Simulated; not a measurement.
`[F][Zn][CH2]BCl` + `OC(F)(F)F` → `FC(F)(F)OBCl` + `[CH3][Zn][F]`  (ligand exchange at a B–C bond)

Calculated with an electronic-structure code (gas phase, PBE0-D4/def2-TZVP geometries, no zero-point term in ΔE). CCSD(T)/CBS adds triple-zeta CCSD(T) − MP2 to the extrapolated MP2 energy (def2 sets, frozen cores). DFT in def2-TZVPP. Scalar relativity is left out up to krypton. One conformer a species, not always the lowest.

```tsv
level	ΔE (kJ/mol)
r2SCAN-D4	-78.7
PBE0-D4	-72.4
r2SCAN	-78.8
MP2/def2-QZVPP	-75.3
```

Q: What does CCSD(T)/CBS give? (Estimate.)

A: The calculation gave: -77.1 kJ/mol. The listed levels differ from it by -1.6, 4.7, -1.7, 1.8 kJ/mol.

Largest T1 diagnostic among the species: 0.016.

In def2-TZVPP, CCSD(T) changes the Hartree–Fock value by +7.9 kJ/mol (the triples alone add +1.2 kJ/mol) and MP2 changes it by +10.2 kJ/mol.

CCSD(T)/CBS has its own doubt, a few kJ/mol, so smaller differences from it don't rank the levels.

Wall times of runs on species here: PBE0-D4/def2-TZVP vibrational analysis (2 runs), 15 to 60 s each. They ran on 2 to 4 threads of Intel Xeon 6975P-C (where recorded). Some shared hosts; development build.
